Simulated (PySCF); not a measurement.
Values are calculated unless marked as measured or tabulated.
## SiGe2BH8O

SiGe2BH8O is a small molecule (built as: Ge site whose three back bonds go to GeH3, OH, BHSiH3), neutral, doublet. The structure, one conformer, was relaxed in the gas phase by PBE0-D3(BJ)/def2-SVP. No frequency run checks that it is a minimum.

SMILES: [OH][Ge]([GeH3])[BH][SiH3]

```tsv
atom	x (Å)	y (Å)	z (Å)
Ge1	0.504	0.371	-0.166
Ge2	2.084	1.713	-1.419
O3	1.175	0.365	1.478
B4	-1.165	-0.601	-0.528
Si5	-2.037	-1.575	0.986
H6	2.306	3.043	-0.684
H7	3.417	0.956	-1.535
H8	1.507	1.968	-2.820
H9	0.627	-0.152	2.084
H10	-1.591	-0.565	-1.657
H11	-3.423	-1.077	1.268
H12	-2.135	-3.050	0.736
H13	-1.259	-1.413	2.266
```

EPR values by unrestricted B3LYP, IGLO-III on B O Si, def2-TZVP-core on Ge, pcH-1 on H (-core: s and p functions uncontracted, three tight s functions added).

Task: Predict g and the largest hyperfine couplings. Where does the spin sit?

Result: g = 1.9999, 2.0020, 2.0098. The spin sits on Ge1 (50 %, bonded to 1 B + 1 Ge + 1 O), B4 (47 %, bonded to 1 Ge + 1 Si + 1 H) by Mulliken populations.
```
atom  isotope  isotropic (MHz)  dipolar, principal values (MHz)
  B4      11B             18.6               -20.1, -19.3, 39.3
 Ge1     73Ge              0.2                -38.5, 18.8, 19.7
  O3      17O            -10.9                -27.3, 13.3, 14.0
 H10       1H            -25.0                 -10.6, 0.3, 10.2
 H12       1H             31.4                  -1.6, -1.1, 2.6
 H11       1H             31.0                  -1.6, -1.1, 2.6
```

Task: How do the isotropic couplings move with BHandHLYP?

Result: B4 18.6 to 12.2 MHz, Ge1 0.2 to -9.1 MHz, O3 -10.9 to -15.5 MHz, H10 -25.0 to -24.4 MHz.

Hyperfine couplings lack scalar relativity, which matters from Cu on.

Timing: of two timed runs behind this (inputs of 13 atoms), the shorter took 4.3 min of wall time and the longer 4.5 min, on one thread of AMD EPYC 7R43. The hosts were shared with other jobs, which can slow a run.
